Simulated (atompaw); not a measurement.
## Cutoff test, calcium, PAW (atompaw)

* Element: Ca
* Generator: atompaw 4.2.0.5
* Type: PAW
* Functional: LDA (PW92)
* Relativity: scalar-relativistic
* Frozen core: [Ne]
* Valence charge: 10
* Reference configuration: 3s2 3p6 3d0 4s0.5 4p0 (charge +1.5)
* Partial waves: 3s (bound): rc 1.25 bohr; 4s (bound): rc 3.00 bohr; 3p (bound): rc 1.95 bohr; 4p (bound, empty): rc 2.55 bohr; 3d (bound, empty): rc 3.00 bohr; 3d channel at 3.5 Ry: rc 3.00 bohr
* Local potential: bessel scheme, radius 2.15 bohr
* Core correction: smooth core density matched at 2.00 bohr
* Augmentation charge: besselshape compensation charge, radius 2.55 bohr; PAW radius 3.00 bohr; waves and projectors: custom rrkj gramschmidtortho

The pseudo-atom Hamiltonian at the reference potential is diagonalised in spherical Bessel functions j_l(qr) that vanish at 20 bohr, with q² up to the cutoff. All-electron valence levels (Ry): 3s -4.2479, 4s -0.8811, 3p -2.8579, 4p -0.6288, 3d -0.9013.

**Question.** How do the lowest levels (Ry) of each channel move with the cutoff, and are there ghosts?

**Answer.**

| cutoff (Ry) | s #1 | s #2 | s #3 | p #1 | p #2 | p #3 | d #1 | d #2 | f #1 | f #2 | Σ f·Δε (mRy) |
| --- | --- | --- | --- | --- | --- | --- | --- | --- | --- | --- | --- |
| 8 | -4.1225 | -0.8811 | -0.3339 | -2.1637 | -0.6277 | -0.2519 | -0.8897 | -0.2851 | -0.1761 | -0.0705 | 4416.2 |
| 10 | -4.1985 | -0.8811 | -0.3339 | -2.6027 | -0.6287 | -0.2521 | -0.9003 | -0.2887 | -0.1761 | -0.0706 | 1630.0 |
| 12 | -4.2288 | -0.8811 | -0.3340 | -2.7692 | -0.6287 | -0.2521 | -0.9011 | -0.2913 | -0.1761 | -0.0706 | 570.6 |
| 15 | -4.2403 | -0.8811 | -0.3340 | -2.8432 | -0.6287 | -0.2521 | -0.9012 | -0.2926 | -0.1761 | -0.0706 | 103.5 |
| 18 | -4.2454 | -0.8811 | -0.3340 | -2.8546 | -0.6288 | -0.2521 | -0.9013 | -0.2930 | -0.1761 | -0.0706 | 25.3 |
| 21 | -4.2463 | -0.8811 | -0.3340 | -2.8572 | -0.6288 | -0.2521 | -0.9013 | -0.2930 | -0.1761 | -0.0706 | 7.5 |
| 30 | -4.2470 | -0.8811 | -0.3340 | -2.8577 | -0.6288 | -0.2521 | -0.9013 | -0.2931 | -0.1761 | -0.0706 | 3.3 |
| 35 | -4.2473 | -0.8811 | -0.3340 | -2.8579 | -0.6288 | -0.2521 | -0.9013 | -0.2931 | -0.1761 | -0.0706 | 1.6 |
| 40 | -4.2475 | -0.8811 | -0.3340 | -2.8579 | -0.6288 | -0.2521 | -0.9013 | -0.2931 | -0.1761 | -0.0706 | 0.9 |
| 45 | -4.2476 | -0.8811 | -0.3340 | -2.8579 | -0.6288 | -0.2521 | -0.9013 | -0.2931 | -0.1761 | -0.0706 | 0.6 |
| 50 | -4.2477 | -0.8811 | -0.3340 | -2.8579 | -0.6288 | -0.2521 | -0.9013 | -0.2931 | -0.1761 | -0.0706 | 0.5 |
| 400 | -4.2478 | -0.8811 | -0.3340 | -2.8580 | -0.6288 | -0.2521 | -0.9013 | -0.2931 | -0.1761 | -0.0706 | 0.0 |

Result: no extra level below or beside the all-electron valence levels (s, p, d, f tested); 10 mRy is reached at 21 Ry and 1 mRy at 40 Ry.

The atompaw run behind this took 1.2 s of wall time on one thread (processor not recorded).
